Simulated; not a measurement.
Reaction (substitution at a C–C bond): `C/C(F)=C(/C)F` + `O[Si](F)(F)F` → `CO[Si](F)(F)F` + `C/C(F)=C\F`

Program: an electronic-structure code. Geometries: PBE0-D4/def2-TZVP. ΔE: electronic, gas phase. CCSD(T)/CBS is the MP2 limit (def2-TZVPP, def2-QZVPP) plus CCSD(T) − MP2 in def2-TZVPP, frozen cores. Double bonds are as drawn, so ΔE can hold a change between cis and trans. DFT in def2-TZVPP. B3LYP here is the variant with VWN-RPA as its local correlation; programs differ in this. One conformer a species, not always the lowest.

```csv
level,ΔE (kJ/mol),difference from CCSD(T)/CBS
PBE-D4,79.9,-2.0
BLYP-D4,71.1,-10.8
B3LYP-D4,73.4,-8.5
r2SCANh-D4,83.0,1.1
r2SCAN0-D4,83.5,1.6
ωB97M-V,79.6,-2.3
BLYP,70.4,-11.5
B3LYP,73.2,-8.7
CAM-B3LYP,75.0,-6.9
MP2/def2-QZVPP,87.6,5.7
CCSD(T)/CBS,81.9,0
```

Problem. What do rigid-rotor, harmonic-oscillator terms from PBE0-D4/def2-TZVP frequencies (298.15 K, 1 bar) make of the CCSD(T)/CBS value? (An estimate is asked.)

Solution. Computed: ΔZPE = +2.6 kJ/mol, ΔH = +84.7 kJ/mol, ΔS = 18 J/(mol·K), ΔG = +79.3 kJ/mol. Modes under 50 cm⁻¹ make the entropy rough.

Largest T1 diagnostic among the species: 0.012.

Leaving LDA and LC-ωPBE aside and taking each functional with its dispersion term where it has one, the values, not all of them listed here, spread over 13.3 kJ/mol, from BLYP-D4 to PBE-QIDH. LDA lies +9.9 kJ/mol from PBE without D4. At CCSD(T), def2-SVP lies −8.2 kJ/mol from the extrapolated value and def2-TZVPP −2.3 kJ/mol. From BLYP to BHLYP (50 % exact exchange), in def2-TZVPP and without D4, ΔE moves by +3.6 kJ/mol.

CCSD(T)/CBS has its own doubt, a few kJ/mol and more with outer-core shells, so smaller differences from it don't rank the levels.

Wall-clock times of runs on species here (6 to 12 atoms): BLYP-D4/def2-TZVPP single point (4 runs), 1.1 to 2.1 s each; B3LYP-D4/def2-TZVPP single point (4 runs), 2.7 to 6.5 s each; B97M-V/def2-TZVPP single point (4 runs), 5.5 to 32 s each; CCSD(T)/def2-TZVPP single point (4 runs), 21 s to 5.6 min each. They ran on 2 to 4 threads of Arm Neoverse V1 or Intel Xeon Platinum 8488C (where recorded). Some hosts were shared, and the program was a development build.
